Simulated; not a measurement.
Start from `N#CC=C(C#N)C#N` and change one atom or group to get `N#CC(C#N)=C(C#N)C#N`.

PBE0-D4/def2-TZVP geometries, multiplicity 1.

| property | `N#CC=C(C#N)C#N` |
| --- | --- |
| HOMO–LUMO gap (B3LYP/def2-TZVPP) / eV | 4.78 |
| HOMO–LUMO gap (ωB97M-V/def2-TZVPP) / eV | 9.28 |
| LUMO energy (B3LYP/def2-TZVPP) / eV | -4.35 |
| size of the dipole moment (B3LYP/def2-TZVPP) / D | 2.96 |
| LUMO energy (PBE/def2-TZVPP) / eV | -4.95 |
| ideal-gas entropy at 298 K and 1 bar (rigid rotor, harmonic PBE0-D4/def2-TZVP) / J/(mol·K) | 355 |

Give the same properties after the change, and the shifts. (Estimate.)

Computed: 
```json
{"property": "HOMO–LUMO gap (B3LYP/def2-TZVPP) / eV", "`N#CC(C#N)=C(C#N)C#N`": "4.24", "shift": "-0.54"}
{"property": "HOMO–LUMO gap (ωB97M-V/def2-TZVPP) / eV", "`N#CC(C#N)=C(C#N)C#N`": "8.60", "shift": "-0.68"}
{"property": "LUMO energy (B3LYP/def2-TZVPP) / eV", "`N#CC(C#N)=C(C#N)C#N`": "-5.21", "shift": "-0.86"}
{"property": "size of the dipole moment (B3LYP/def2-TZVPP) / D", "`N#CC(C#N)=C(C#N)C#N`": "0.00", "shift": "-2.96"}
{"property": "LUMO energy (PBE/def2-TZVPP) / eV", "`N#CC(C#N)=C(C#N)C#N`": "-5.73", "shift": "-0.78"}
{"property": "ideal-gas entropy at 298 K and 1 bar (rigid rotor, harmonic PBE0-D4/def2-TZVP) / J/(mol·K)", "`N#CC(C#N)=C(C#N)C#N`": "385", "shift": "30"}
```

With PBE0 the HOMO falls by 0.32 eV and the LUMO falls by 0.88 eV, so the gap narrows by about 0.56 eV. PBE moves the HOMO by -0.33 eV and ωB97M-V by -0.28 eV. The zero-point energy changes by -4.3 kJ/mol with +3 modes.

B3LYP here is the variant with VWN-RPA as its local correlation; programs differ in this.

Wall-clock times of runs on species here (9 to 10 atoms): PBE0-D4/def2-TZVPP single point (2 runs), 2.6 to 3.3 s each on 2 to 4 threads, plus one NVIDIA H100 GPU for one of the runs; PBE0-D4/def2-TZVP vibrational analysis (2 runs), 1.8 to 3.1 min each on 2 to 4 threads, plus one NVIDIA H100 GPU for one of the runs. They ran on AMD EPYC 7R13 or Arm Neoverse V1. The hosts and some GPUs were shared, and the program was a development build.
